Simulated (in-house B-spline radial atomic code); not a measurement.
Configurations of the radon ion Rn²⁺, with energies counted from [Xe] 4f14 5d10 6s2 (6p1/2)2 (6p3/2)2. All numbers are computed (Dirac-Hartree-Fock, average of each configuration as written; Fermi nucleus of rms radius 5.6915 fm) with a radial B-spline atomic code at the basis-set limit, not measured. Energies include first-order Breit, QED and recoil terms.

Occupations are held fixed; configurations that lie above the ionisation limit could autoionise.

| configuration | E - E(ref) (eV) | highest orbital | its <r> (bohr) |
| --- | --- | --- | --- |
| [Xe] 4f14 5d10 6s2 (6p3/2)4 | 9.0813 | 6p3/2 | 2.313 |
| [Xe] 4f14 5d10 6s1 (6p3/2)4 (7f7/2)1 | 51.458 | 7f7/2 | 12.58 |
| [Xe] 4f14 (5d3/2)3 (5d5/2)6 6s2 (6p1/2)2 (6p3/2)2 7s1 | 60.766 | 7s1/2 | 4.172 |
| [Xe] (4f5/2)6 (4f7/2)7 5d10 6s2 (6p1/2)1 (6p3/2)3 (6g9/2)1 | 252 | 6g9/2 | 14.58 |
| [Kr] (4d3/2)3 (4d5/2)6 4f14 5s2 5p6 5d10 6s2 (6p3/2)4 (6f5/2)1 | 596.77 | 6f5/2 | 7.258 |

Order these further configurations by energy, lowest first.
A. [Kr] (4d3/2)4 (4d5/2)5 4f14 5s2 5p6 5d10 6s2 (6p1/2)1 (6p3/2)3 (9f5/2)1
B. [Kr] (4d3/2)4 (4d5/2)5 4f14 5s2 5p6 5d10 6s2 (6p3/2)4 (7g7/2)1
C. [Kr] (4d3/2)3 (4d5/2)6 4f14 5s2 5p6 5d10 6s2 (6p1/2)2 (6p3/2)2 (10d5/2)1
D. [Xe] 4f14 5d10 6s1 (6p3/2)4 (8p1/2)1
E. [Xe] 4f14 5d10 6s2 (6p1/2)1 (6p3/2)2 (8d3/2)1

E (26.932 eV), D (48.762 eV), A (565.72 eV), B (571.38 eV), C (589.84 eV).

How far above the reference does [Xe] 4f14 (5d3/2)4 (5d5/2)5 6s2 (6p3/2)4 (7p1/2)1 lie?

70.095 eV; its least bound orbital is 7p1/2 with <r> = 4.903 bohr.

Time and hardware: 12 timed runs behind this needed 1.6 to 6.4 s of wall time each (median 1.8 s), on one thread (processor not recorded).
